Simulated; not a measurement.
Q: The francium ion Fr11+ is in [Xe] 4f14 5d8. All-electron calculation, scalar-relativistic Kohn-Sham, LDA (Slater exchange, Perdew-Wang correlation), spin-polarised, spherical densities, finite nucleus; Fermi nuclear charge, rms radius of each element as measured or else 0.836 A^(1/3) + 0.57 fm. Program: a radial shooting solver on a logarithmic mesh with Libxc functionals. Open shells are filled with parallel spins first. One electron is removed from 5p, 5d, 4f, 5s in turn, with full relaxation. Which removal costs least, and what does each cost?

A: 5d 225.56 eV; 5p 317.18 eV; 5s 398.51 eV; 4f 434.82 eV. The 5d electron leaves first.

Time and hardware: 5 timed runs behind this took 0.37 to 0.39 s of wall time each (median 0.38 s), on one thread (processor not recorded).
